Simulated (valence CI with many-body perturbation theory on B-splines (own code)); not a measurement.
## Forbidden lines of Ac VII

Computed by valence CI with perturbative core correlation (CI+MBPT): five valence electrons over a frozen Dirac-Fock core [Xe] 4f14 5d10, radial functions for each j: 9 s, 9 p, 8 d, 6 f, 3 g, 1 h, with the one-electron correlation potential Σ1, the two-electron term Σ2, the three-electron term Σ3, Breit, model QED; selected CI, second order for the rest, scaled by the run's own slope (own B-spline code, finite nucleus).

With an open or low-lying f shell, different configurations can be misplaced against each other by up to about 5,000 cm⁻¹. No measured spectrum was set against this ion. As an estimate, levels hold to about 250 cm⁻¹ or 0.2 % of their energy and the worst to 1 %, as in measured heavy ions of charge 2 to 7; those with d or f electrons hold less well. Core correlation moves these levels by up to 12000 cm⁻¹, and in measured spectra 5 to 20 % of such shifts remained as error; rates that hang on mixing are uncertain with them. Among the levels kept, up to 470 cm⁻¹ of a level comes from second order outside the variational space, and about a tenth of that is noise between levels of different J, which matters for small intervals.

Lines 51 to 89 of 89 in falling wavelength, among levels below 277220 cm⁻¹, chosen from the decays that carry over 1 % of a level's rate. Wavelengths and rates use the calculated energies, so an error of 400 cm⁻¹ moves a line at 73.69 nm by 0.29 % and its rate by three times that or more. Electric multipoles are in the length gauge, E1 and E2 with the static RPA response of the core. Weak lines are less certain than strong ones. Lines between different terms over intervals too small for the method are left out, as are lines whose strength nearly cancels. The highest levels of a list are the least certain.

Levels are named by their leading jj configuration (3d3/2^4 stands for four electrons in 3d with j = 3/2), which in mixed levels can hold well under half, so a name can repeat and another be missing. Letters in brackets count levels of one name in rising energy.

| λ vac (nm) | Upper | Lower | Type | A (s⁻¹) | Branch % |
| --- | --- | --- | --- | --- | --- |
| 73.69 | (5f5/2 6s^2 6p1/2^2) J=5/2 | (6s^2 6p1/2^2 6p3/2) J=3/2 | E2 | 3.07e+03 | 98.8 |
| 73.44 | (6s^2 6p3/2^3) J=3/2 | (6s^2 6p1/2^2 6p3/2) J=3/2 | E2 | 2.34e+02 | 2.1 |
| 72.68 | (5f7/2 6s^2 6p1/2 6p3/2) J=3/2 | (6s^2 6p1/2 6p3/2^2) J=1/2 | E2 | 1.08e+04 | 3.8 |
| 72.35 | (5f5/2 6s^2 6p1/2 6p3/2) J=3/2 [a] | (6s^2 6p1/2 6p3/2^2) J=3/2 | E2 | 1.82e+03 | 18.1 |
| 72.31 | (5f7/2 6s^2 6p1/2 6p3/2) J=5/2 [b] | (6s^2 6p1/2 6p3/2^2) J=1/2 | E2 | 8.38e+03 | 4.5 |
| 72.28 | (5f5/2 6s^2 6p1/2 6p3/2) J=5/2 [b] | (6s^2 6p1/2 6p3/2^2) J=5/2 | E2 | 2.68e+03 | 2.2 |
| 71.75 | (5f7/2 6s^2 6p1/2 6p3/2) J=7/2 [b] | (6s^2 6p1/2 6p3/2^2) J=5/2 | E2 | 7.41e+03 | 13.5 |
| 71.73 | (5f7/2 6s^2 6p1/2 6p3/2) J=7/2 [a] | (6s^2 6p1/2 6p3/2^2) J=3/2 | E2 | 5.68e+03 | 7.3 |
| 71.38 | (5f7/2 6s^2 6p3/2^2) J=5/2 | (6s^2 6p3/2^3) J=3/2 | E2 | 1.02e+04 | 1.1 |
| 70.43 | (5f5/2 6s^2 6p1/2 6p3/2) J=3/2 [b] | (6s^2 6p1/2 6p3/2^2) J=5/2 | E2 | 2.77e+03 | 2.3 |
| 70.09 | (5f7/2 6s^2 6p1/2 6p3/2) J=5/2 [a] | (6s^2 6p1/2 6p3/2^2) J=3/2 | E2 | 9.20e+03 | 14.3 |
| 69.96 | (5f7/2 6s^2 6p1/2^2) J=7/2 | (6s^2 6p1/2^2 6p3/2) J=3/2 | E2 | 9.24e+03 | 99.7 |
| 68.58 | (5f7/2 6s^2 6p1/2 6p3/2) J=9/2 [c] | (6s^2 6p1/2 6p3/2^2) J=5/2 | E2 | 1.37e+04 | 97.1 |
| 66.55 | (5f5/2 6s^2 6p1/2 6p3/2) J=3/2 [b] | (6s^2 6p1/2 6p3/2^2) J=3/2 | E2 | 1.61e+03 | 1.3 |
| 66.27 | (5f7/2 6s^2 6p1/2 6p3/2) J=5/2 [b] | (6s^2 6p1/2 6p3/2^2) J=5/2 | E2 | 2.48e+03 | 1.3 |
| 65.69 | (5f5/2 6s^2 6p1/2 6p3/2) J=1/2 | (6s^2 6p1/2 6p3/2^2) J=3/2 | E2 | 1.76e+03 | 1.6 |
| 64.82 | (5f5/2 6s^2 6p1/2 6p3/2) J=7/2 [b] | (6s^2 6p1/2 6p3/2^2) J=3/2 | E2 | 1.44e+04 | 5.9 |
| 54.26 | (5f5/2 6s^2 6p3/2^2) J=5/2 | (6s^2 6p1/2 6p3/2^2) J=1/2 | E2 | 3.65e+03 | 2.9 |
| 52.78 | (5f5/2 6s^2 6p1/2 6p3/2) J=7/2 [a] | (6s^2 6p1/2^2 6p3/2) J=3/2 | E2 | 7.56e+02 | 39.3 |
| 52.41 | (5f5/2 6s^2 6p1/2 6p3/2) J=5/2 [a] | (6s^2 6p1/2^2 6p3/2) J=3/2 | E2 | 1.39e+04 | 70.9 |
| 51.24 | (5f5/2 6s^2 6p1/2 6p3/2) J=3/2 [a] | (6s^2 6p1/2^2 6p3/2) J=3/2 | E2 | 4.78e+03 | 47.5 |
| 50.93 | (5f7/2 6s^2 6p1/2 6p3/2) J=7/2 [a] | (6s^2 6p1/2^2 6p3/2) J=3/2 | E2 | 1.58e+04 | 20.3 |
| 50.79 | (5f5/2 6s^2 6p3/2^2) J=5/2 | (6s^2 6p1/2 6p3/2^2) J=5/2 | E2 | 1.53e+04 | 12.1 |
| 50.57 | (5f5/2 6s^2 6p3/2^2) J=7/2 | (6s^2 6p1/2 6p3/2^2) J=5/2 | E2 | 1.87e+04 | 7.0 |
| 50.43 | (5f7/2 6s^2 6p3/2^2) J=9/2 | (6s^2 6p1/2 6p3/2^2) J=5/2 | E2 | 1.22e+03 | 8.3 |
| 50.21 | (5f5/2 6s^2 6p3/2^2) J=3/2 | (6s^2 6p1/2 6p3/2^2) J=5/2 | E2 | 6.92e+03 | 1.7 |
| 49.12 | (5f5/2 6s^2 6p1/2 6p3/2) J=5/2 [b] | (6s^2 6p1/2^2 6p3/2) J=3/2 | E2 | 4.69e+04 | 37.9 |
| 49.01 | (5f5/2 6s^2 6p3/2^2) J=9/2 | (6s^2 6p1/2 6p3/2^2) J=5/2 | E2 | 4.36e+04 | 79.1 |
| 48.88 | (5f7/2 6s^2 6p1/2 6p3/2) J=7/2 [b] | (6s^2 6p1/2^2 6p3/2) J=3/2 | E2 | 4.94e+03 | 9.0 |
| 48.74 | (5f5/2 6s^2 6p3/2^2) J=5/2 | (6s^2 6p1/2 6p3/2^2) J=3/2 | E2 | 2.58e+04 | 20.5 |
| 48.66 | (5f5/2 6s^2 6p3/2^2) J=1/2 | (6s^2 6p1/2 6p3/2^2) J=5/2 | E2 | 3.90e+03 | 1.2 |
| 48.54 | (5f5/2 6s^2 6p3/2^2) J=7/2 | (6s^2 6p1/2 6p3/2^2) J=3/2 | E2 | 1.11e+04 | 4.1 |
| 48.26 | (5f5/2 6s^2 6p1/2 6p3/2) J=3/2 [b] | (6s^2 6p1/2^2 6p3/2) J=3/2 | E2 | 5.72e+04 | 47.8 |
| 48.21 | (5f5/2 6s^2 6p3/2^2) J=3/2 | (6s^2 6p1/2 6p3/2^2) J=3/2 | E2 | 3.48e+04 | 8.6 |
| 47.80 | (5f5/2 6s^2 6p1/2 6p3/2) J=1/2 | (6s^2 6p1/2^2 6p3/2) J=3/2 | E2 | 6.94e+04 | 64.0 |
| 47.34 | (5f5/2 6s^2 6p1/2 6p3/2) J=7/2 [b] | (6s^2 6p1/2^2 6p3/2) J=3/2 | E2 | 4.17e+04 | 17.1 |
| 46.77 | (5f5/2 6s^2 6p3/2^2) J=1/2 | (6s^2 6p1/2 6p3/2^2) J=3/2 | E2 | 5.12e+04 | 15.8 |
| 46.42 | (5f7/2 6s^2 6p1/2 6p3/2) J=3/2 | (6s^2 6p1/2^2 6p3/2) J=3/2 | E2 | 8.84e+03 | 3.1 |
| 36.93 | (5f5/2 6s^2 6p3/2^2) J=1/2 | (6s^2 6p1/2^2 6p3/2) J=3/2 | E2 | 4.92e+03 | 1.5 |

Timing: the calculation behind this took 12 min on one thread of Intel Xeon at 2.3 GHz. The host was shared with other jobs, which can slow a run.
